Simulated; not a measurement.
Isolated molecules relaxed with PBE0-D4/def2-TZVP; ΔE leaves out vibrations. CCSD(T)/CBS is the MP2 limit (def2-TZVPP, def2-QZVPP) plus CCSD(T) − MP2 in def2-TZVPP, frozen cores. DFT in def2-TZVPP. For Se outer-core shells are correlated without core-valence functions, which leaves a few kJ/mol of doubt a bond. Scalar relativity is left out up to krypton. One conformer a species, not always the lowest.

`CB(C)[SiH2]Cl` + `C[SeH]` → `C[Se][SiH2]Cl` + `CBC`  (cleavage of the Si–B bond)

| level | ΔE (kJ/mol) | difference from CCSD(T)/CBS |
| --- | --- | --- |
| PBE-D4 | -73.3 | 9.2 |
| r2SCAN-D4 | -79.2 | 3.3 |
| PBE0-D4 | -76.4 | 6.1 |
| HF/def2-TZVPP | -84.6 | -2.1 |
| CCSD(T)/def2-TZVPP | -77.0 | 5.5 |
| HF/def2-QZVPP | -84.8 | -2.3 |
| MP2/def2-QZVPP | -91.0 | -8.5 |
| SCS-MP2/def2-QZVPP | -87.5 | -5.0 |
| MP2/CBS(def2) | -93.3 | -10.8 |
| CCSD/CBS(def2) | -82.3 | 0.2 |
| CCSD(T)/CBS | -82.5 | 0 |

Largest T1 diagnostic among the species: 0.010.

From PBE to PBE0 (25 % exact exchange), in def2-TZVPP and without D4, ΔE moves by −3.2 kJ/mol.

CCSD(T)/CBS has its own doubt, a few kJ/mol and more with outer-core shells, so smaller differences from it don't rank the levels.

Wall-clock times of runs on species here (6 to 13 atoms): PBE-D4/def2-TZVPP single point (4 runs), 1.6 to 3.3 s each; PBE0-D4/def2-TZVP vibrational analysis (3 runs), 43 to 97 s each. They ran on 2 to 4 threads of Arm Neoverse V1 (where recorded). Some hosts were shared, so the times are rough. The program was a development build.
